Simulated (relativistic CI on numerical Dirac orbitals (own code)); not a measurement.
## Electric-dipole lines of Ac¹¹⁺

Calculated at this level of theory: Dirac-Coulomb-Breit CI, orbitals from a KLI potential per configuration, a model potential for QED, unscaled Slater integrals (own radial code, finite nucleus).

Configurations in the expansion (outside the closed core [Kr] 4d10 4f14): 5s2 5p6 5d10, 5s2 5p6 5d9 6s, 5s2 5p6 5d9 5f, 5s2 5p6 5d9 6p, 5s2 5p6 5d9 5g, 5s2 5p5 5d10 5f, 5s2 5p6 5d9 6d, 5s2 5p6 5d9 7s, 5s2 5p6 5d9 7p, 5s2 5p6 5d9 6f, 5s2 5p5 5d10 5g, 5s2 5p5 5d10 6s, 5s2 5p6 5d9 7d, 5s 5p6 5d10 5f, 5s2 5p6 5d9 8s, 5s2 5p6 5d9 8p, 5s2 5p6 5d9 6g, 5s2 5p5 5d10 6p, 5s 5p6 5d10 5g. Double excitations out of closed p, d and f shells are left out; levels of such configurations are missing from the list, as are those of other unlisted configurations, and high levels can miss mixing partners.

```
λ vac (nm)                      Lower                        Upper   A (s⁻¹)  E lower (cm⁻¹)  E upper (cm⁻¹)
    7.8768      5s2 5p6 5d10 1S_0 [1]   5s2 5p6 5d9 6f 1P°_1 [107]  9.90e+11               0         1269543
    9.0861   5s2 5p6 5d9 6p 3F°_2 [8]   5s2 5p5 5d10 6p 3D_1 [184]  9.17e+11          648913         1749497
    9.1073    5s2 5p6 5d9 6s 1D_2 [5]  5s2 5p5 5d10 6s 3P°_1 [183]  8.70e+11          493977         1591993
    10.842      5s2 5p6 5d10 1S_0 [1]    5s2 5p6 5d9 5f 1P°_1 [40]  2.64e+12               0          922379
    12.414    5s2 5p6 5d9 6s 3D_3 [2]   5s2 5p5 5d10 6s 3P°_2 [98]  4.13e+11          436479         1242041
    12.414   5s2 5p6 5d9 6p 3P°_2 [6]   5s2 5p5 5d10 6p 3P_1 [142]  3.64e+11          594938         1400470
    12.425  5s2 5p6 5d9 5f 3H°_6 [17]   5s2 5p5 5d10 5f 3G_5 [175]  3.27e+11          717053         1521904
    12.431  5s2 5p6 5d9 5f 3H°_5 [18]   5s2 5p5 5d10 5f 3G_4 [176]  3.43e+11          717844         1522300
    12.434  5s2 5p6 5d9 6p 3F°_4 [10]   5s2 5p5 5d10 6p 3D_3 [170]  4.21e+11          684636         1488855
    12.439    5s2 5p6 5d9 6s 3D_2 [3]  5s2 5p5 5d10 6s 1P°_1 [101]  3.98e+11          442983         1246926
    12.481   5s2 5p6 5d9 6p 3F°_3 [7]   5s2 5p5 5d10 6p 3D_2 [143]  3.55e+11          600137         1401379
    12.483  5s2 5p6 5d9 6p 3D°_3 [14]   5s2 5p5 5d10 6p 3P_2 [172]  3.62e+11          696573         1497653
    19.937  5s2 5p6 5d9 5f 3H°_4 [31]    5s2 5p6 5d9 5g 3I_5 [108]  1.44e+11          768319         1269890
    20.028  5s2 5p6 5d9 5f 3H°_5 [18]     5s2 5p6 5d9 5g 3I_6 [88]  1.42e+11          717844         1217150
    20.081  5s2 5p6 5d9 5f 3H°_6 [17]     5s2 5p6 5d9 5g 3I_7 [86]  1.50e+11          717053         1215048
    20.332  5s2 5p6 5d9 5f 1H°_5 [33]    5s2 5p6 5d9 5g 3I_6 [109]  1.46e+11          778640         1270473
    20.608  5s2 5p6 5d9 5f 3G°_5 [24]     5s2 5p6 5d9 5g 3H_6 [92]  1.27e+11          738976         1224231
    30.830   5s2 5p6 5d9 6p 3P°_2 [6]     5s2 5p6 5d9 6d 3D_2 [39]  3.76e+10          594938          919299
    31.191   5s2 5p6 5d9 6p 3F°_2 [8]     5s2 5p6 5d9 6d 3G_3 [49]  4.90e+10          648913          969514
    31.517   5s2 5p6 5d9 6p 3F°_3 [7]     5s2 5p6 5d9 6d 3G_4 [38]  4.99e+10          600137          917427
    36.863   5s2 5p6 5d9 6d 3G_4 [38]    5s2 5p6 5d9 6f 3H°_5 [70]  5.02e+10          917427         1188703
    38.415   5s2 5p6 5d9 6d 3G_5 [43]    5s2 5p6 5d9 6f 3H°_6 [72]  4.92e+10          929999         1190315
    38.448    5s2 5p6 5d9 6s 3D_3 [2]    5s2 5p6 5d9 6p 3D°_3 [14]  1.43e+10          436479          696573
    38.471   5s2 5p6 5d9 6d 3G_4 [52]   5s2 5p6 5d9 6f 3H°_5 [100]  4.90e+10          984871         1244810
    40.297    5s2 5p6 5d9 6s 3D_3 [2]    5s2 5p6 5d9 6p 3F°_4 [10]  2.07e+10          436479          684636
    40.489    5s2 5p6 5d9 6s 1D_2 [5]    5s2 5p6 5d9 6p 3F°_3 [26]  1.96e+10          493977          740956
    40.530    5s2 5p6 5d9 6s 3D_2 [3]    5s2 5p6 5d9 6p 1D°_2 [12]  1.72e+10          442983          689716
    40.756  5s2 5p6 5d9 6p 3F°_4 [10]     5s2 5p6 5d9 6d 3G_5 [43]  3.31e+10          684636          929999
    40.998  5s2 5p6 5d9 6p 3F°_3 [26]     5s2 5p6 5d9 6d 3G_4 [52]  3.11e+10          740956          984871
    41.244  5s2 5p6 5d9 6p 3D°_3 [14]     5s2 5p6 5d9 6d 3F_4 [46]  2.33e+10          696573          939033
```

Terms are leading LS components. Brackets give the number of a level in order of energy, since labels repeat. The list gives strong lines, with weight on those to low levels, without lines whose two gauges differ by over a factor of 2.5, among the lowest 190 of 211 levels, so that lines to higher ones, which can be the strongest, are missing. Levels whose partners in the same complex of configurations lie outside the list can be far off, and so can their lines. Rates are taken at the computed energies, electric ones in the length gauge.

At this charge transitions that keep the count of f electrons are usually good to a few per cent. Levels and lines within the n = 5 or 6 shells can be off by up to 10 % or somewhat more, and those that change n by about 2 %, since core polarisation is missing. Levels that differ in their count of f electrons can be misplaced by several ten thousand cm⁻¹, since the correlation energy of f electrons is missing or only estimated; rates across such gaps can be off by orders of magnitude.

LS names give the leading component of a level, which can be under half, so a name can repeat, a term be missing and a line seem to break the LS rules.

The calculation behind this needed 1.8 s on one thread of Intel Xeon 6975P-C (Granite Rapids). The host was shared, so the time is rough.
